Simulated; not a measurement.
Geometry optimisation of CH₉FN₂Si₂, SMILES `C[Si@H](N)[Si@@H](N)F`.

```yaml
crystal:
  periodic: [false, false, false]
  atoms:
    - {symbol: C, position_ang: [-0.476800, 0.467620, 2.156890]}
    - {symbol: Si, position_ang: [-0.336630, -0.596920, 0.589510]}
    - {symbol: N, position_ang: [1.314340, -1.117890, 0.567900]}
    - {symbol: Si, position_ang: [-0.671160, 0.614480, -1.327700]}
    - {symbol: N, position_ang: [0.608040, 0.312490, -2.439710]}
    - {symbol: F, position_ang: [-1.945610, 0.038680, -2.146090]}
    - {symbol: H, position_ang: [-1.464690, 0.909320, 2.244810]}
    - {symbol: H, position_ang: [-0.305530, -0.123630, 3.051400]}
    - {symbol: H, position_ang: [0.247090, 1.276770, 2.157100]}
    - {symbol: H, position_ang: [-1.305770, -1.707510, 0.759390]}
    - {symbol: H, position_ang: [1.714060, -1.512390, 1.405550]}
    - {symbol: H, position_ang: [1.646060, -1.626620, -0.236160]}
    - {symbol: H, position_ang: [-1.062040, 2.026670, -1.213590]}
    - {symbol: H, position_ang: [1.556570, 0.490030, -2.157460]}
    - {symbol: H, position_ang: [0.482080, 0.548900, -3.411840]}
basis:
  gaussian: {orbitals: def2-TZVP}
hamiltonian: {xc: pbe0, dispersion: d4}
relax: {f_tol: 0.005, max_steps: 150}
```

```sh
$ dft run in.yaml --threads 2 --pin off --events-out ev --progress --plain --max-ram 22528MiB --backend cuda --devices 0, --max-vram 18GiB
```

It prints (some lines left out):

```
Functional definition: PBE0
mean field -22628.83522008 eV, -831.5943559627 hartree, gradient 7.4e-5 eV, S^2 0.000000; 0 other end points of the search recorded, 0 dependent functions left out
relax step   1: F+E_penalty+E_count = -22629.13802592 eV  Δ(F+E_penalty+E_count) = +0.000e0 eV  max|allowed force component| = 1.654e0 eV/Å  Δτ_max = 0.0000 Å  (28 SCF iters, accepted)
mean field -22628.93826222 eV, -831.5981426913 hartree, gradient 9.5e-6 eV, S^2 0.000000; 0 other end points of the search recorded, 0 dependent functions left out
relax step   2: F+E_penalty+E_count = -22629.24206509 eV  Δ(F+E_penalty+E_count) = -1.040e-1 eV  max|allowed force component| = 3.801e-1 eV/Å  Δτ_max = 0.1928 Å  (30 SCF iters, accepted)
mean field -22628.96412349 eV, -831.5990930756 hartree, gradient 1.6e-5 eV, S^2 0.000000; 0 other end points of the search recorded, 0 dependent functions left out
relax step   3: F+E_penalty+E_count = -22629.26837041 eV  Δ(F+E_penalty+E_count) = -2.631e-2 eV  max|allowed force component| = 3.019e-1 eV/Å  Δτ_max = 0.0613 Å  (30 SCF iters, accepted)
mean field -22628.98585133 eV, -831.5998915590 hartree, gradient 1.3e-5 eV, S^2 0.000000; 0 other end points of the search recorded, 0 dependent functions left out
relax step   4: F+E_penalty+E_count = -22629.29119268 eV  Δ(F+E_penalty+E_count) = -2.282e-2 eV  max|allowed force component| = 2.621e-1 eV/Å  Δτ_max = 0.2000 Å  (29 SCF iters, accepted)
mean field -22628.99060484 eV, -831.6000662470 hartree, gradient 2.5e-5 eV, S^2 0.000000; 0 other end points of the search recorded, 0 dependent functions left out
relax step   5: F+E_penalty+E_count = -22629.29688339 eV  Δ(F+E_penalty+E_count) = -5.691e-3 eV  max|allowed force component| = 5.637e-1 eV/Å  Δτ_max = 0.1632 Å  (29 SCF iters, accepted)
mean field -22629.01986564 eV, -831.6011415616 hartree, gradient 1.8e-5 eV, S^2 0.000000; 0 other end points of the search recorded, 0 dependent functions left out
relax step   6: F+E_penalty+E_count = -22629.32542471 eV  Δ(F+E_penalty+E_count) = -2.854e-2 eV  max|allowed force component| = 1.673e-1 eV/Å  Δτ_max = 0.2000 Å  (29 SCF iters, accepted)
mean field -22629.00596724 eV, -831.6006308050 hartree, gradient 1.6e-5 eV, S^2 0.000000; 0 other end points of the search recorded, 0 dependent functions left out
relax step   7: F+E_penalty+E_count = -22629.31155105 eV  Δ(F+E_penalty+E_count) = +1.387e-2 eV  max|allowed force component| = 6.677e-1 eV/Å  Δτ_max = 0.1951 Å  (29 SCF iters, rejected (line search))
mean field -22629.03430600 eV, -831.6016722351 hartree, gradient 1.9e-5 eV, S^2 0.000000; 0 other end points of the search recorded, 0 dependent functions left out
relax step   8: F+E_penalty+E_count = -22629.34045693 eV  Δ(F+E_penalty+E_count) = -1.503e-2 eV  max|allowed force component| = 1.633e-1 eV/Å  Δτ_max = 0.0974 Å  (29 SCF iters, accepted)
mean field -22629.04659340 eV, -831.6021237888 hartree, gradient 2.1e-5 eV, S^2 0.000000; 0 other end points of the search recorded, 0 dependent functions left out
relax step   9: F+E_penalty+E_count = -22629.35305463 eV  Δ(F+E_penalty+E_count) = -1.260e-2 eV  max|allowed force component| = 1.911e-1 eV/Å  Δτ_max = 0.0950 Å  (28 SCF iters, accepted)
mean field -22629.05590701 eV, -831.6024660577 hartree, gradient 9.3e-6 eV, S^2 0.000000; 0 other end points of the search recorded, 0 dependent functions left out
relax step  10: F+E_penalty+E_count = -22629.36302118 eV  Δ(F+E_penalty+E_count) = -9.967e-3 eV  max|allowed force component| = 4.087e-1 eV/Å  Δτ_max = 0.1445 Å  (29 SCF iters, accepted)
mean field -22629.06258666 eV, -831.6027115302 hartree, gradient 1.0e-5 eV, S^2 0.000000; 0 other end points of the search recorded, 0 dependent functions left out
relax step  11: F+E_penalty+E_count = -22629.37079550 eV  Δ(F+E_penalty+E_count) = -7.774e-3 eV  max|allowed force component| = 6.266e-1 eV/Å  Δτ_max = 0.1769 Å  (29 SCF iters, accepted)
mean field -22629.07779109 eV, -831.6032702829 hartree, gradient 1.6e-5 eV, S^2 0.000000; 0 other end points of the search recorded, 0 dependent functions left out
relax step  12: F+E_penalty+E_count = -22629.38625979 eV  Δ(F+E_penalty+E_count) = -1.546e-2 eV  max|allowed force component| = 3.947e-1 eV/Å  Δτ_max = 0.0728 Å  (30 SCF iters, accepted)
mean field -22629.08314173 eV, -831.6034669153 hartree, gradient 1.7e-5 eV, S^2 0.000000; 0 other end points of the search recorded, 0 dependent functions left out
relax step  13: F+E_penalty+E_count = -22629.39231590 eV  Δ(F+E_penalty+E_count) = -6.056e-3 eV  max|allowed force component| = 2.822e-1 eV/Å  Δτ_max = 0.1148 Å  (30 SCF iters, accepted)
mean field -22629.09174135 eV, -831.6037829454 hartree, gradient 1.7e-5 eV, S^2 0.000000; 0 other end points of the search recorded, 0 dependent functions left out
relax step  14: F+E_penalty+E_count = -22629.40101613 eV  Δ(F+E_penalty+E_count) = -8.700e-3 eV  max|allowed force component| = 1.769e-1 eV/Å  Δτ_max = 0.0793 Å  (30 SCF iters, accepted)
mean field -22629.09627821 eV, -831.6039496720 hartree, gradient 1.8e-5 eV, S^2 0.000000; 0 other end points of the search recorded, 0 dependent functions left out
relax step  15: F+E_penalty+E_count = -22629.40558253 eV  Δ(F+E_penalty+E_count) = -4.566e-3 eV  max|allowed force component| = 1.112e-1 eV/Å  Δτ_max = 0.1056 Å  (30 SCF iters, accepted)
mean field -22629.09797599 eV, -831.6040120640 hartree, gradient 1.7e-5 eV, S^2 0.000000; 0 other end points of the search recorded, 0 dependent functions left out
relax step  16: F+E_penalty+E_count = -22629.40730609 eV  Δ(F+E_penalty+E_count) = -1.724e-3 eV  max|allowed force component| = 6.851e-2 eV/Å  Δτ_max = 0.0631 Å  (30 SCF iters, accepted)
mean field -22629.09937125 eV, -831.6040633390 hartree, gradient 1.7e-5 eV, S^2 0.000000; 0 other end points of the search recorded, 0 dependent functions left out
relax step  17: F+E_penalty+E_count = -22629.40856902 eV  Δ(F+E_penalty+E_count) = -1.263e-3 eV  max|allowed force component| = 7.419e-2 eV/Å  Δτ_max = 0.0674 Å  (30 SCF iters, accepted)
mean field -22629.09991836 eV, -831.6040834448 hartree, gradient 1.7e-5 eV, S^2 0.000000; 0 other end points of the search recorded, 0 dependent functions left out
relax step  18: F+E_penalty+E_count = -22629.40903602 eV  Δ(F+E_penalty+E_count) = -4.670e-4 eV  max|allowed force component| = 3.401e-2 eV/Å  Δτ_max = 0.0443 Å  (31 SCF iters, accepted)
mean field -22629.10027340 eV, -831.6040964923 hartree, gradient 1.7e-5 eV, S^2 0.000000; 0 other end points of the search recorded, 0 dependent functions left out
relax step  19: F+E_penalty+E_count = -22629.40930419 eV  Δ(F+E_penalty+E_count) = -2.682e-4 eV  max|allowed force component| = 4.563e-2 eV/Å  Δτ_max = 0.0225 Å  (31 SCF iters, accepted)
mean field -22629.10054560 eV, -831.6041064957 hartree, gradient 1.7e-5 eV, S^2 0.000000; 0 other end points of the search recorded, 0 dependent functions left out
relax step  20: F+E_penalty+E_count = -22629.40940990 eV  Δ(F+E_penalty+E_count) = -1.057e-4 eV  max|allowed force component| = 2.090e-2 eV/Å  Δτ_max = 0.0170 Å  (31 SCF iters, accepted)
mean field -22629.10065676 eV, -831.6041105806 hartree, gradient 1.7e-5 eV, S^2 0.000000; 0 other end points of the search recorded, 0 dependent functions left out
relax step  21: F+E_penalty+E_count = -22629.40946341 eV  Δ(F+E_penalty+E_count) = -5.352e-5 eV  max|allowed force component| = 1.105e-2 eV/Å  Δτ_max = 0.0147 Å  (32 SCF iters, accepted)
mean field -22629.10068246 eV, -831.6041115250 hartree, gradient 8.2e-6 eV, S^2 0.000000; 0 other end points of the search recorded, 0 dependent functions left out
relax step  22: F+E_penalty+E_count = -22629.40947324 eV  Δ(F+E_penalty+E_count) = -9.832e-6 eV  max|allowed force component| = 6.732e-3 eV/Å  Δτ_max = 0.0020 Å  (24 SCF iters, accepted)
mean field -22629.10070393 eV, -831.6041123141 hartree, gradient 9.1e-6 eV, S^2 0.000000; 0 other end points of the search recorded, 0 dependent functions left out
relax step  23: F+E_penalty+E_count = -22629.40947880 eV  Δ(F+E_penalty+E_count) = -5.557e-6 eV  max|allowed force component| = 2.555e-3 eV/Å  Δτ_max = 0.0020 Å  (25 SCF iters, accepted)
mean field -22629.10070393 eV, -831.6041123141 hartree, gradient 1.2e-5 eV, S^2 0.000000; 1 other end points of the search recorded, 0 dependent functions left out
Total energy: -22629.40951544 eV, -831.6154609277 hartree
Atom 0 at    -0.131082     0.653091     1.944980 Å, force     0.000335     0.000747     0.000885 eV/Å
Atom 1 at    -0.448306    -0.641819     0.635084 Å, force    -0.001366     0.000484    -0.001818 eV/Å
Atom 2 at     1.016272    -1.548137     0.412490 Å, force     0.000309    -0.002271    -0.000901 eV/Å
Atom 3 at    -0.830787     0.335592    -1.460118 Å, force     0.002555    -0.001527    -0.001983 eV/Å
Atom 4 at     0.634281     1.098161    -1.872369 Å, force     0.001221    -0.001900     0.000291 eV/Å
Atom 5 at    -1.268554    -0.827572    -2.495186 Å, force    -0.000079     0.000989     0.002257 eV/Å
Atom 6 at    -1.028591     1.251673     2.118911 Å, force     0.000057    -0.000225    -0.000502 eV/Å
Atom 7 at     0.145834     0.188703     2.895679 Å, force    -0.000045    -0.000047    -0.000156 eV/Å
Atom 8 at     0.674570     1.323647     1.639055 Å, force    -0.000124    -0.000090     0.000079 eV/Å
Atom 9 at    -1.627229    -1.459650     1.066726 Å, force    -0.000364    -0.000522     0.001067 eV/Å
Atom 10 at     1.506911    -1.874159     1.232367 Å, force     0.000175    -0.000048    -0.000564 eV/Å
Atom 11 at     1.028914    -2.265679    -0.297030 Å, force     0.000727     0.001133     0.001492 eV/Å
Atom 12 at    -1.911664     1.350815    -1.562062 Å, force    -0.001352     0.001402    -0.000403 eV/Å
Atom 13 at     1.511419     0.671432    -1.619890 Å, force    -0.002194     0.001671    -0.000551 eV/Å
Atom 14 at     0.728020     1.743901    -2.638636 Å, force     0.000145     0.000207     0.000807 eV/Å
Dipole moment:     0.420232     0.055359     0.225294 e Å
```

Hardware: 2 threads of an AMD EPYC 7R13 on a shared host and a share of an NVIDIA H100 80 GB. Wall time 33 s, peak host memory 0.94 GiB.
